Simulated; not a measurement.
An input meant for Si₅₀H₅₂, a nanocrystal cut from cubic silicon (charge 0, singlet; atoms displaced at random, 0.08 Å in each coordinate).

```yaml
crystal:
  periodic: [false, false, false]
  atoms:
    - {symbol: Si, position_ang: [-4.378688, -3.966463, 0.174742]}
    - {symbol: Si, position_ang: [-4.247340, -0.886696, -2.898842]}
    - {symbol: Si, position_ang: [-4.471891, -1.084728, 2.823531]}
    - {symbol: Si, position_ang: [-4.474913, 1.663930, 0.101728]}
    - {symbol: Si, position_ang: [-1.802390, -3.826084, -2.697631]}
    - {symbol: Si, position_ang: [-1.758191, -3.795716, 2.770056]}
    - {symbol: Si, position_ang: [0.909215, -3.650472, 0.099201]}
    - {symbol: Si, position_ang: [-1.771518, -0.852356, -5.441955]}
    - {symbol: Si, position_ang: [-1.764475, 1.714547, -2.670057]}
    - {symbol: Si, position_ang: [0.897310, -1.081648, -2.704376]}
    - {symbol: Si, position_ang: [0.963696, 1.740239, -5.283007]}
    - {symbol: Si, position_ang: [-1.772769, -1.102230, 0.015650]}
    - {symbol: Si, position_ang: [-1.677921, 1.728983, 2.848185]}
    - {symbol: Si, position_ang: [0.866881, -0.934425, 2.827714]}
    - {symbol: Si, position_ang: [0.862574, 1.912657, 0.181896]}
    - {symbol: Si, position_ang: [-1.808778, -0.960818, 5.467165]}
    - {symbol: Si, position_ang: [1.026149, 1.975061, 5.469063]}
    - {symbol: Si, position_ang: [0.904671, 4.381207, -2.861351]}
    - {symbol: Si, position_ang: [-1.713123, 4.537297, 0.129713]}
    - {symbol: Si, position_ang: [0.955333, 4.487438, 2.724424]}
    - {symbol: Si, position_ang: [3.582612, -3.692443, -2.633658]}
    - {symbol: Si, position_ang: [3.614249, 1.976084, -2.673714]}
    - {symbol: Si, position_ang: [3.682693, -0.953678, 0.074697]}
    - {symbol: Si, position_ang: [3.551664, 1.786496, 2.768872]}
    - {symbol: Si, position_ang: [3.746724, 4.592785, 0.235953]}
    - {symbol: Si, position_ang: [-3.275005, -4.902414, -1.433397]}
    - {symbol: Si, position_ang: [-3.023736, -2.284363, -4.033974]}
    - {symbol: Si, position_ang: [-3.116183, -2.389394, 1.430344]}
    - {symbol: Si, position_ang: [-3.040342, 0.323488, -1.211924]}
    - {symbol: Si, position_ang: [-5.850619, 0.218690, 1.417358]}
    - {symbol: Si, position_ang: [-3.069119, 0.413171, 4.267296]}
    - {symbol: Si, position_ang: [-3.186621, 3.143627, 1.416296]}
    - {symbol: Si, position_ang: [-0.465468, -2.415257, -1.219388]}
    - {symbol: Si, position_ang: [2.145727, -5.215797, -1.295326]}
    - {symbol: Si, position_ang: [2.244820, -2.401659, -3.928158]}
    - {symbol: Si, position_ang: [-0.263092, -5.082846, 1.607184]}
    - {symbol: Si, position_ang: [-0.407552, -2.345630, 4.259163]}
    - {symbol: Si, position_ang: [2.326459, -2.519950, 1.339372]}
    - {symbol: Si, position_ang: [-0.270324, 0.193510, -4.134087]}
    - {symbol: Si, position_ang: [-0.310258, 3.039162, -1.343234]}
    - {symbol: Si, position_ang: [2.306284, 0.454685, -1.165275]}
    - {symbol: Si, position_ang: [2.338550, 3.003510, -4.130731]}
    - {symbol: Si, position_ang: [-0.503474, 0.273922, 1.341322]}
    - {symbol: Si, position_ang: [-0.339641, 3.155126, 4.197704]}
    - {symbol: Si, position_ang: [2.209628, 0.285512, 4.193667]}
    - {symbol: Si, position_ang: [2.306024, 3.079988, 1.466230]}
    - {symbol: Si, position_ang: [-0.345260, 5.826672, 1.372037]}
    - {symbol: Si, position_ang: [4.878697, -2.260959, -1.193224]}
    - {symbol: Si, position_ang: [5.023217, 3.158738, -1.348286]}
    - {symbol: Si, position_ang: [5.060922, 0.179814, 1.545327]}
    - {symbol: H, position_ang: [-5.556842, -3.086860, -0.483384]}
    - {symbol: H, position_ang: [-5.086070, -4.656821, 1.244066]}
    - {symbol: H, position_ang: [-5.587648, -1.481334, -1.948418]}
    - {symbol: H, position_ang: [-5.056879, 0.141554, -3.756412]}
    - {symbol: H, position_ang: [-5.360497, -1.873971, 3.575743]}
    - {symbol: H, position_ang: [-5.192123, 2.632650, -0.805022]}
    - {symbol: H, position_ang: [-0.891905, -4.500666, -3.408090]}
    - {symbol: H, position_ang: [-2.643822, -4.530759, 3.697665]}
    - {symbol: H, position_ang: [-2.562010, -0.010137, -6.232904]}
    - {symbol: H, position_ang: [-0.781543, -1.736582, -6.326479]}
    - {symbol: H, position_ang: [-2.613532, 2.464338, -3.423415]}
    - {symbol: H, position_ang: [-0.081023, 2.559537, -6.324932]}
    - {symbol: H, position_ang: [1.842730, 0.888683, -6.200562]}
    - {symbol: H, position_ang: [-2.871634, -2.165728, 6.130882]}
    - {symbol: H, position_ang: [-1.215515, -0.408203, 6.811291]}
    - {symbol: H, position_ang: [0.285514, 1.039340, 6.582109]}
    - {symbol: H, position_ang: [2.067198, 2.756920, 6.169786]}
    - {symbol: H, position_ang: [-0.218044, 4.985590, -3.741694]}
    - {symbol: H, position_ang: [1.502435, 5.561429, -2.092785]}
    - {symbol: H, position_ang: [-2.604464, 5.393725, -0.841066]}
    - {symbol: H, position_ang: [1.952405, 5.377418, 3.644630]}
    - {symbol: H, position_ang: [4.560587, -4.757604, -3.556148]}
    - {symbol: H, position_ang: [4.608234, 0.912737, -3.442164]}
    - {symbol: H, position_ang: [4.756985, 2.772652, 3.720200]}
    - {symbol: H, position_ang: [3.055043, 5.581395, -0.398068]}
    - {symbol: H, position_ang: [4.712631, 5.132766, 1.084932]}
    - {symbol: H, position_ang: [-4.254425, -5.458787, -2.348600]}
    - {symbol: H, position_ang: [-2.550531, -6.365056, -0.764605]}
    - {symbol: H, position_ang: [-4.033242, -3.134370, -4.914844]}
    - {symbol: H, position_ang: [-6.648305, -0.559964, 0.683984]}
    - {symbol: H, position_ang: [-6.828705, 1.094636, 2.326573]}
    - {symbol: H, position_ang: [-3.920999, 1.221935, 5.001751]}
    - {symbol: H, position_ang: [-4.011801, 3.898822, 2.388875]}
    - {symbol: H, position_ang: [1.509940, -5.976448, -2.208415]}
    - {symbol: H, position_ang: [3.324273, -5.875250, -0.559513]}
    - {symbol: H, position_ang: [1.498473, -3.089847, -4.785008]}
    - {symbol: H, position_ang: [3.211806, -1.451517, -4.874014]}
    - {symbol: H, position_ang: [-1.093212, -6.102345, 0.846422]}
    - {symbol: H, position_ang: [0.684430, -5.767767, 2.368829]}
    - {symbol: H, position_ang: [0.515256, -3.339960, 5.058609]}
    - {symbol: H, position_ang: [3.327829, -3.389475, 2.390844]}
    - {symbol: H, position_ang: [3.266886, 4.034031, -4.886721]}
    - {symbol: H, position_ang: [-1.227506, 4.014484, 4.911844]}
    - {symbol: H, position_ang: [3.114964, -0.569148, 4.973165]}
    - {symbol: H, position_ang: [-1.182908, 6.784081, 2.299553]}
    - {symbol: H, position_ang: [0.548923, 6.584824, 0.543593]}
    - {symbol: H, position_ang: [6.041323, -3.203499, -0.306547]}
    - {symbol: H, position_ang: [5.969243, -1.445023, -2.004574]}
    - {symbol: H, position_ang: [6.116352, 2.633954, -0.646716]}
    - {symbol: H, position_ang: [5.691629, 4.225123, -2.444904]}
    - {symbol: H, position_ang: [5.653578, -0.725757, 2.555154]}
    - {symbol: H, position_ang: [6.111827, 0.827931, 0.937052]}
basis:
  gaussian: {orbitals: def2-SVP, final_grid: {core_spheres: 1, valence_spheres: 1, degree: 3}}
hamiltonian: {xc: {name: wB97M-V}}
scf: {omitted_lower_state_checks: [starts]}
output: {forces: true}
```

```sh
$ dft run in.yaml --threads 11 --pin off --events-out ev --progress --plain --max-ram 174080MiB --backend cuda --devices 0, --max-vram 75GiB
```

Output, abridged:

```
Functional definition: wB97M-V
11029 factors; integrals over basis functions are off by at most 1.2e-3 eV
4407 factors; integrals over basis functions are off by at most 5.2e-6 eV
mean field evaluation 1: about -394577.9547 eV, gradient 3.6e1 eV
mean field evaluation 2: about -394581.5721 eV, gradient 3.3e1 eV
mean field evaluation 4: about -394585.3159 eV, gradient 4.6e0 eV
mean field evaluation 8: about -394246.4034 eV, gradient 1.2e1 eV
mean field evaluation 16: about -394247.1773 eV, gradient 1.1e-2 eV
mean field -394247.17732377 eV, -14488.3165363138 hartree, gradient 4.3e-5 eV, S^2 0.000000; 0 other end points of the search recorded, 0 dependent functions left out
reference -394247.17800641 eV, -14488.3165614002 hartree; 376, 376 occupied and 784, 784 virtual orbitals, 11029 factors
Total energy: -394247.17800641 eV, -14488.3165614002 hartree
Atom 0 force    -1.817407     4.307113    -0.791594 eV/Å
Atom 1 force    -1.298504     2.393150     1.163593 eV/Å
Atom 2 force     1.260129     2.357323    -1.275487 eV/Å
Atom 3 force    -0.432135     1.278295    -0.322357 eV/Å
Atom 4 force    -1.913191     3.675810     3.433427 eV/Å
Atom 5 force     0.396411     2.215823     0.455912 eV/Å
Atom 6 force    -0.016222    -1.554380     0.564951 eV/Å
Atom 7 force     4.295578    -4.049776     2.625819 eV/Å
Atom 8 force     4.537425    -3.163499     5.219000 eV/Å
Atom 9 force     0.092995     0.526986     0.592238 eV/Å
Atom 10 force    -0.378398    -0.639958    -2.276702 eV/Å
Atom 11 force    -0.437774     1.438892     1.012709 eV/Å
Atom 12 force    -1.527850     0.890469     0.026938 eV/Å
Atom 13 force     0.247852    -0.290179    -0.145577 eV/Å
Atom 14 force     0.782002    -1.237514    -1.713509 eV/Å
Atom 15 force    -1.716942    -1.782824     1.907824 eV/Å
Atom 16 force    -0.026496    -1.357309     1.096762 eV/Å
Atom 17 force    -2.472704     0.369659     0.008661 eV/Å
Atom 18 force    -0.974128     1.317063    -1.668192 eV/Å
Atom 19 force     0.420126     0.468722     1.202994 eV/Å
Atom 20 force     0.499005    -0.727243    -0.180034 eV/Å
Atom 21 force     1.651341    -1.771103     0.415046 eV/Å
Atom 22 force     0.843657    -0.196085     1.141511 eV/Å
Atom 23 force     1.734622     0.522743     1.465026 eV/Å
Atom 24 force     0.560844    -6.648477     0.728964 eV/Å
Atom 25 force     2.143739    -2.215319     0.915783 eV/Å
Atom 26 force    -0.610989    -0.948270    -1.384320 eV/Å
Atom 27 force     0.689399    -1.077151    -0.359822 eV/Å
Atom 28 force    -0.034349    -0.782723    -2.208704 eV/Å
Atom 29 force     2.291405     4.109540     2.150194 eV/Å
Atom 30 force     0.942580    -1.418107    -2.943853 eV/Å
Atom 31 force     0.416819    -0.632087     0.241701 eV/Å
Atom 32 force     0.276483    -0.830277    -1.167364 eV/Å
Atom 33 force     5.160786     4.461814     3.149217 eV/Å
Atom 34 force     5.414466     4.801004     3.032897 eV/Å
Atom 35 force    -2.779063     1.942319    -3.576808 eV/Å
Atom 36 force     1.231496    -1.512333    -0.645591 eV/Å
Atom 37 force     0.880612    -0.194253     2.022089 eV/Å
Atom 38 force    -1.044650     0.597602    -0.010638 eV/Å
Atom 39 force    -0.445728     0.476875     0.447256 eV/Å
Atom 40 force     0.285210    -0.478496    -1.502110 eV/Å
Atom 41 force     0.345333     1.126831     0.472371 eV/Å
Atom 42 force     0.643393     0.219106     1.855786 eV/Å
Atom 43 force     0.571895    -0.327587    -2.262743 eV/Å
Atom 44 force    -0.761169     0.566345    -1.797519 eV/Å
Atom 45 force    -1.024494     0.473116    -0.235319 eV/Å
Atom 46 force    -1.467756    -1.098681     1.215581 eV/Å
Atom 47 force     2.736687    -1.732046     0.370747 eV/Å
Atom 48 force    -1.943937     3.259291    -2.752013 eV/Å
Atom 49 force    -2.330405    -2.229062     0.851661 eV/Å
Atom 50 force     2.371688    -1.408938     0.929504 eV/Å
Atom 51 force     0.017293    -1.074073     0.204290 eV/Å
Atom 52 force     1.239184     0.126881    -1.083937 eV/Å
Atom 53 force     1.301435    -1.852869     1.437618 eV/Å
Atom 54 force    -0.394605    -1.160948     0.535149 eV/Å
Atom 55 force     0.439603    -1.452617     1.068722 eV/Å
Atom 56 force     1.343201    -1.338497    -1.734480 eV/Å
Atom 57 force     0.245118    -0.701159     0.025018 eV/Å
Atom 58 force    -1.587587     1.980777    -1.559678 eV/Å
Atom 59 force    -1.782172     1.228441     0.893009 eV/Å
Atom 60 force    -3.602398     3.092703    -3.262054 eV/Å
Atom 61 force     2.052710    -1.405529     2.465964 eV/Å
Atom 62 force    -1.349194     1.180044     0.845763 eV/Å
Atom 63 force     1.292297     1.654205    -1.006507 eV/Å
Atom 64 force    -0.167303    -0.619325    -1.085117 eV/Å
Atom 65 force     1.171138     1.453551    -0.765875 eV/Å
Atom 66 force    -0.731454    -0.109983    -0.487777 eV/Å
Atom 67 force     1.907741    -0.676221     1.497760 eV/Å
Atom 68 force     0.021593    -1.253260    -0.884747 eV/Å
Atom 69 force     1.410512    -1.267403     1.995110 eV/Å
Atom 70 force    -1.408501    -1.242458    -1.108495 eV/Å
Atom 71 force    -1.460235     1.485711     1.433672 eV/Å
Atom 72 force    -1.455861     0.922832     0.860814 eV/Å
Atom 73 force    -2.051443    -1.421780    -1.005229 eV/Å
Atom 74 force    -2.139888     3.241740    -1.948347 eV/Å
Atom 75 force     1.637978     1.564131     1.439296 eV/Å
Atom 76 force    -0.529866    -0.733964    -0.590291 eV/Å
Atom 77 force    -0.802476     2.530611    -0.870021 eV/Å
Atom 78 force     1.416272     1.122400     0.822114 eV/Å
Atom 79 force    -2.373487    -2.602419    -1.714730 eV/Å
Atom 80 force     1.644775    -1.138536    -1.096688 eV/Å
Atom 81 force    -0.277283     0.434289     1.069078 eV/Å
Atom 82 force     0.889822    -0.673428    -0.632880 eV/Å
Atom 83 force    -2.617395    -3.126784    -2.047472 eV/Å
Atom 84 force    -2.236975     0.461829    -0.930642 eV/Å
Atom 85 force    -3.761346    -4.035301    -2.850139 eV/Å
Atom 86 force    -1.507362    -0.691955     0.886013 eV/Å
Atom 87 force     0.583894     1.092164     0.735713 eV/Å
Atom 88 force     2.234118    -1.290105     1.811490 eV/Å
Atom 89 force    -1.503597     2.090200    -1.405040 eV/Å
Atom 90 force    -1.867773     1.347111    -2.490307 eV/Å
Atom 91 force    -1.316185    -1.146972     0.358430 eV/Å
Atom 92 force     0.207242    -0.088575     0.465436 eV/Å
Atom 93 force    -0.127589     0.104213    -0.163226 eV/Å
Atom 94 force     1.338084    -1.176659    -1.151126 eV/Å
Atom 95 force    -0.132455     1.065431    -0.357800 eV/Å
Atom 96 force    -2.617122     1.828512    -1.434860 eV/Å
Atom 97 force    -1.358623    -0.386059     0.585947 eV/Å
Atom 98 force     0.983825    -1.131418     0.704021 eV/Å
Atom 99 force    -0.954160    -1.418523     1.371376 eV/Å
Atom 100 force    -0.409473     0.548688    -1.088934 eV/Å
Atom 101 force     0.876284     1.168147    -0.251311 eV/Å
Dipole moment:    -0.330717     0.074935    -0.033782 e Å
Checks for a lower state left out: starts
```

In this input the integration grid is far too coarse. The calculation finished and met its thresholds. The result belongs to that input, not to the species as meant.

The run behind this (102 atoms in its input) took 53 s of wall time on one NVIDIA H100 GPU, with 11 threads of AMD EPYC 7R13. The host was shared, and the program was a development build.
